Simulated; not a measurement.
All-electron atom: Rb+ in [Ar] 3d10 4s2 4p4 4d2 (not the ground configuration). All-electron calculation, Dirac Kohn-Sham, exchange-only B88, spin-unpolarised, spherical densities, point nucleus; open shells fill j = l - 1/2 first. Program: a radial shooting solver on a logarithmic mesh with Libxc functionals.

Normalised radial functions P(r) = r R(r) (large component), r in bohr:

r	3d5/2	4p1/2	4p3/2
0.0037	0.0000	0.0039	0.0026
0.004895	0.0001	0.0061	0.0044
0.006529	0.0002	0.0099	0.0075
0.008639	0.0005	0.0157	0.0126
0.01152	0.0012	0.0252	0.0211
0.01524	0.0028	0.0396	0.0343
0.02033	0.0061	0.0619	0.0552
0.02712	0.0134	0.0942	0.0860
0.03588	0.0280	0.1364	0.1270
0.04786	0.0578	0.1886	0.1789
0.06332	0.1126	0.2388	0.2305
0.08446	0.2124	0.2692	0.2649
0.1126	0.3758	0.2456	0.2485
0.149	0.6059	0.1396	0.1512
0.1988	0.8992	-0.0592	-0.0405
0.263	1.1793	-0.2851	-0.2663
0.3508	1.3605	-0.4278	-0.4194
0.4679	1.3370	-0.3476	-0.3582
0.6191	1.1050	-0.0266	-0.0550
0.8257	0.7411	0.4283	0.3935
1.093	0.3978	0.7797	0.7546
1.457	0.1561	0.8727	0.8676
1.928	0.0435	0.6939	0.7053
2.572	0.0072	0.3955	0.4117
3.43	0.0006	0.1575	0.1687
4.538	0.0000	0.0425	0.0472
6.053	0.0000	0.0064	0.0074
8.008	0.0000	0.0005	0.0006
10.68	0.0000	0.0000	0.0000

3d5/2: eigenvalue -116.69 eV, 0 radial nodes, <r> = 0.526 bohr, 90 % of the charge inside 0.857 bohr. 4p1/2: eigenvalue -27.026 eV, 2 radial nodes at r = 0.184, 0.630 bohr, <r> = 1.62 bohr, 90 % of the charge inside 2.42 bohr. 4p3/2: eigenvalue -26.027 eV, 2 radial nodes at r = 0.189, 0.643 bohr, <r> = 1.65 bohr, 90 % of the charge inside 2.47 bohr.

The calculation behind this needed 0.18 s of wall time on one thread (processor not recorded).
